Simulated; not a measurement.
The numbers below are computed, except where a source is named.
The meitnerium ion Mt4+, configuration [Rn] 5f14 6d5.

Level of theory: scalar-relativistic Kohn-Sham, PBE, spin-polarised, spherical densities, finite nucleus; open shells are filled with parallel spins first (spin-orbit coupling, left out, can overturn this in heavy ions); Fermi nuclear charge, rms radius 6.02 fm (estimated from 0.836 A^(1/3) + 0.57 fm) (a radial shooting solver on a logarithmic mesh with Libxc functionals).

Energy parts (eV):
part                       energy
total                 -1186030.43
kinetic                1534010.60
electron-nucleus      -3124284.03
Hartree                 421832.94
exchange-correlation    -17589.94

Orbitals (lengths in bohr, moments of r in powers of bohr):
orbital  occ.  eigenvalue (eV)   <1/r>
1s up       1        -178514.6   174.5
1s down     1        -178514.6   174.5
2s up       1        -35887.49   41.22
2s down     1        -35887.32   41.22
2p up       3        -27498.73   30.22
2p down     3        -27498.56   30.22
3s up       1        -9571.598   14.79
3s down     1        -9571.535   14.79
3p up       3        -7323.708   11.81
3p down     3        -7323.643   11.81
3d up       5        -5876.435   10.68
3d down     5        -5876.311   10.68
4s up       1        -2717.347   6.478
4s down     1        -2717.202   6.478
4p up       3        -1989.018   5.346
4p down     3        -1988.890   5.346
4d up       5        -1437.825   4.793
4d down     5        -1437.670   4.793
4f up       7        -914.2655   4.439
4f down     7        -914.1176   4.440
5s up       1        -713.2637   3.054
5s down     1        -712.9071   3.053
5p up       3        -473.1453   2.522
5p down     3        -472.8404   2.522
5d up       5        -275.4525   2.145
5d down     5        -275.1563   2.146
5f up       7         -94.2854   1.678
5f down     7         -93.5981   1.688
6s up       1        -156.5169   1.356
6s down     1        -154.9923   1.368
6p up       3         -95.1280   1.047
6p down     3         -92.2295   1.061
6d up       5         -47.7419  0.7478
6d down     0         -43.9235  0.7491

The highest occupied level is 6d up at -47.742 eV. Summed over all electrons, <r^2> = 48.41 bohr^2, which gives a Langevin (diamagnetic) susceptibility term of -38.3 x 10^-6 cm^3/mol. The electron density at the nucleus is 3.075e+07 e/bohr^3 (large components only). Spin moment in Bohr magnetons: 5. The spin density at the nucleus is -216.8 e/bohr^3 (1s -1.1, 2s -14.1, 3s 5.1, 4s 8.8, 5s 1.1, 6s -216.6).

The run behind this needed 2.5 s (wall time) on one thread (processor not recorded).
